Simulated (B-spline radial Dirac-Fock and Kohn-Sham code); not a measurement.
## Binding energies of No⁵³⁺ at several levels of theory

System: the No⁵³⁺ ion, configuration [Kr] 4d10 4f3.

The density-functional columns are spherical, spin-unpolarised Dirac-Kohn-Sham results without Breit or QED terms: −ε is minus the orbital energy of the initial state and ΔSCF the difference of two total energies. The reference in the last column comes from Dirac-Fock energy differences between relaxed states, corrected for Breit and QED terms. All numbers are from a radial finite-basis atomic code, in eV; a selection of levels is shown. For the 1s level of heavy atoms much of the gap between ΔSCF and the reference is the Breit and QED part, -1066.4 eV here; for other levels the error of the functional can be larger.

```tsv
level	LDA −ε	LDA ΔSCF	Dirac-Fock
1s	151994.7	152950.6	151872.2
2s	31680.1	31893.1	31892.5
2p1/2	30804.6	31078.8	30919.2
2p3/2	24322.9	24527.7	24511.6
3s	10145.2	10228.3	10293.8
3p1/2	9737.4	9826.6	9854.6
3p3/2	8183.0	8259.6	8302.9
3d3/2	7547.9	7636.9	7641.1
3d5/2	7252.8	7338.0	7350.2
4s	4390.1	4433.9	4469.8
4p1/2	4201.8	4246.3	4265.7
4p3/2	3714.7	3754.7	3780.2
4d3/2	3424.1	3465.6	3466.0
4d5/2	3332.5	3373.0	3375.7
4f	2962.8	3007.2	3003.8
```

Values without a named source are computed, but for edge energies of neutral atoms, which are taken from tables.
